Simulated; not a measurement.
A set of 12 reactions (substitution), with CCSD(T)/CBS values in kJ/mol:

```tsv
reaction	ΔE
`CNB[SiH2]O` + `N=CBr` → `C/N=C\Br` + `NB[SiH2]O`	-25.5
`[SiH3][SiH2]C[SeH]` + `C=N` → `C=NC[SeH]` + `[SiH3][SiH3]`	53.4
`CCC(=O)CC(C)=O` + NH₃ → `CCC(N)=O` + `CC(C)=O`	-38.3
`BCCCO` + HBr → `BCCBr` + CH₃OH	17.6
`CC1(Cl)O[SiH2]1` + `[CH3][SbH][OH]` → `C[O][SbH][CH3]` + `ClC1O[SiH2]1`	82.2
`COC(=O)C(C)(C)C` + `[OH][In]([OH])[Br]` → `C[O][In]([OH])[Br]` + `CC(C)(C)C(=O)O`	19.4
`COC(=O)C(C)(C)C` + `C#CCO` → `C#CCOC(=O)OC` + `CC(C)C`	-7.4
`[SiH3]CCCCl` + H–F → `FCCC[SiH3]` + HCl	26.5
`O=CC(O)Br` + HCl → `OC(Cl)Br` + `C=O`	68.0
`C=[CH][InH][CH3]` + `N#CC[SeH]` → `C[Se]CC#N` + `C=[CH][InH2]`	14.7
`BCCCO` + HBr → `BCBr` + `CCO`	-6.5
`[SiH3][SiH2]C[SeH]` + NH₃ → `NC[SiH2][SiH3]` + H₂Se	53.9
```

Calculated with an electronic-structure code (gas phase, PBE0-D4/def2-TZVP geometries, no zero-point term in ΔE). CCSD(T)/CBS adds triple-zeta CCSD(T) − MP2 to the extrapolated MP2 energy (def2 sets, frozen cores). This one scheme is used for every species. DFT in def2-TZVPP. B3LYP here is the variant with VWN-RPA as its local correlation; programs differ in this. Elements past krypton have def2 core potentials. For Br, In, Sb, Se outer-core shells are correlated without core-valence functions, which leaves a few kJ/mol of doubt a bond. Scalar relativity is left out up to krypton. One conformer a species, not always the lowest. Close contacts that the SMILES don't draw, and that count in the energies: Br···B 2.32 Å in `BCBr`.

Problem. Give the mean, mean absolute and largest difference (level minus CCSD(T)/CBS, kJ/mol) for: PBE-D4, r2SCAN-D4, PBE0-D4, B3LYP-D4, PBE, r2SCAN, PBE0, B3LYP, MP2/def2-TZVPP, SCS-MP2/def2-TZVPP, CCSD/def2-TZVPP, MP2/def2-QZVPP, SCS-MP2/def2-QZVPP, HF/CBS(def2). (Best estimate.)

Solution. Computed: 
| level | mean | mean absolute | largest |
| --- | --- | --- | --- |
| PBE-D4 | -5.5 | 5.8 | -9.6 |
| r2SCAN-D4 | -4.9 | 6.1 | -12.2 |
| PBE0-D4 | -4.0 | 4.9 | -11.2 |
| B3LYP-D4 | -5.7 | 5.7 | -11.2 |
| PBE | -7.9 | 8.0 | -15.0 |
| r2SCAN | -5.7 | 6.8 | -13.9 |
| PBE0 | -6.2 | 6.8 | -16.7 |
| B3LYP | -9.4 | 9.4 | -19.0 |
| MP2/def2-TZVPP | 0.7 | 2.2 | 5.8 |
| SCS-MP2/def2-TZVPP | -2.0 | 2.3 | -4.8 |
| CCSD/def2-TZVPP | -1.8 | 3.7 | -9.6 |
| MP2/def2-QZVPP | 1.4 | 2.9 | 8.3 |
| SCS-MP2/def2-QZVPP | -1.3 | 1.7 | -4.2 |
| HF/CBS(def2) | -9.6 | 13.0 | -26.2 |

The largest T1 diagnostic in the set is 0.015, for `C=O` (customary mark 0.02).

CCSD(T)/CBS is a level of theory with its own doubt, and the functionals carry their triple-zeta basis error, so these figures describe this set and don't rank the functionals.

Wall times of runs on species here (2 to 20 atoms): PBE-D4/def2-TZVPP single point (42 runs), 0.2 to 9 s each on 2 to 4 threads, plus one NVIDIA H100 GPU for 4 of the runs; r2SCAN-D4/def2-TZVPP single point (42 runs), 0.5 to 9.5 s each on 2 to 4 threads, plus one NVIDIA H100 GPU for 4 of the runs; MP2/def2-QZVPP single point (31 runs), 4.2 to 45 s each on 2 to 4 threads, plus one NVIDIA H100 GPU for 5 of the runs; PBE0-D4/def2-TZVP vibrational analysis (32 runs), 1.2 s to 4.8 min each on 2 to 4 threads. They ran on various AMD EPYC, Arm Neoverse and Intel Xeon processors (where recorded). Some hosts and some GPUs were shared, so the times are rough. The program was a development build.
